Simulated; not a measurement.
Species: Fr58+. Configuration: [Ar] 3d10 4s1.

All-electron calculation, scalar-relativistic Kohn-Sham, LB94 model potential, spin-polarised, spherical densities, finite nucleus; open shells are filled with parallel spins first (spin-orbit coupling, left out, can overturn this in heavy ions); Fermi nuclear charge, rms radius 5.6951 fm. Program: a radial shooting solver on a logarithmic mesh with Libxc functionals.

Energy parts (eV):
| part | energy |
|---|---|
| kinetic | 682783.96 |
| electron-nucleus | -1353452.94 |
| Hartree | 94520.00 |
(The LB94 potential has no energy functional, so no total or exchange-correlation energy is given.)

Orbitals (lengths in bohr, moments of r in powers of bohr; r(max) is where P^2 peaks):
orbital  occ.  eigenvalue (eV)      <r>       <r^4>    r(max)
1s up       1        -105135.8  0.01478   2.607e-07  0.008947
1s down     1        -105133.2  0.01478   2.607e-07  0.008947
2s up       1        -22050.21  0.06199  0.00003623   0.05242
2s down     1        -22049.02  0.06199  0.00003624   0.05242
2p up       3        -19191.35  0.05691  0.00003120   0.04414
2p down     3        -19190.48  0.05692  0.00003120   0.04414
3s down     1        -7857.790   0.1576    0.001198    0.1468
3s up       1        -7857.467   0.1575    0.001194    0.1468
3p down     3        -7044.447   0.1595    0.001334    0.1477
3p up       3        -7043.676   0.1594    0.001330    0.1477
3d down     5        -6308.424   0.1438   0.0009801    0.1197
3d up       5        -6308.092   0.1437   0.0009763    0.1197
4s down     0        -3948.595   0.3078     0.01571    0.3065
4s up       1        -3940.986   0.3081     0.01576    0.3065
4p down     0        -3636.782   0.3178     0.01833    0.3176
4p up       0        -3629.643   0.3182     0.01841    0.3177
5s down     0        -2375.063   0.5093      0.1126    0.5313
5s up       0        -2373.474   0.5095      0.1128    0.5317

The highest occupied level is 4s up at -3941.0 eV. The configuration is held as typed, so some empty levels lie below it. The spin density at the nucleus is 23577 e/bohr^3 (1s 108, 2s 24, 3s 80, 4s 23366). For comparison, the ionisation energy in NIST's Atomic Spectra Database is 3907 eV (semi-empirical). In exact Kohn-Sham theory the highest level is minus the ionisation energy, but local and semilocal functionals leave it too shallow, through self-interaction and a potential that decays too fast; potentials with the right tail come closer.

Cost: the run behind this needed 0.28 s of wall time on one thread (processor not recorded).
